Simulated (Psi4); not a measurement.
CH$_{4}$N, doublet, at a GFN2-xTB geometry. Base run: B3LYP/6-311++G** (Psi4 1.11).

The Psi4 input:
```
memory 2 GB

molecule mol {
0 2
C     0.050903    0.606579    0.040885
N     0.002142   -0.786418    0.062737
H    -0.956248    1.058042    0.013970
H    -0.493302   -1.148417   -0.751663
H     0.585541    0.964132    0.922197
H     0.543592    0.991691   -0.868973
}

set {
  basis 6-311++g**
  reference uks
}

energy('b3lyp')
print_variables()
```

The base run was repeated with changes; each row names its change, and settings that it needs were set with it.

```json
[
 {"change": "base", "ΔE vs base (µEh)": "0.0", "basis functions": "72", "orbitals kept": "72", "dipole (D)": "2.15", "SCF cycles": "9"},
 {"change": "s_orthogonalization = partialcholesky", "ΔE vs base (µEh)": "0.0", "basis functions": "72", "orbitals kept": "72", "dipole (D)": "2.15", "SCF cycles": "9"},
 {"change": "s_orthogonalization = symmetric", "ΔE vs base (µEh)": "0.0", "basis functions": "72", "orbitals kept": "72", "dipole (D)": "2.15", "SCF cycles": "9"},
 {"change": "s_tolerance = 1e-2 (with s_orthogonalization canonical)", "ΔE vs base (µEh)": "1337", "basis functions": "72", "orbitals kept": "66", "dipole (D)": "2.18", "SCF cycles": "9"},
 {"change": "puream = off", "ΔE vs base (µEh)": "-1075", "basis functions": "74", "orbitals kept": "74", "dipole (D)": "2.15", "SCF cycles": "9"},
 {"change": "s_tolerance = 1e-5 (with s_orthogonalization canonical)", "ΔE vs base (µEh)": "0.0", "basis functions": "72", "orbitals kept": "72", "dipole (D)": "2.15", "SCF cycles": "9"},
 {"change": "s_tolerance = 1e-3 (with s_orthogonalization canonical)", "ΔE vs base (µEh)": "69.4", "basis functions": "72", "orbitals kept": "71", "dipole (D)": "2.16", "SCF cycles": "9"},
 {"change": "s_tolerance = 1e-4 (with s_orthogonalization canonical)", "ΔE vs base (µEh)": "0.0", "basis functions": "72", "orbitals kept": "72", "dipole (D)": "2.15", "SCF cycles": "9"},
 {"change": "s_tolerance = 1e-6 (with s_orthogonalization canonical)", "ΔE vs base (µEh)": "0.0", "basis functions": "72", "orbitals kept": "72", "dipole (D)": "2.15", "SCF cycles": "9"}
]
```

Open shells are given as the SCF converged; they aren't shown to be the lowest states, and a large step between rows can be another state.
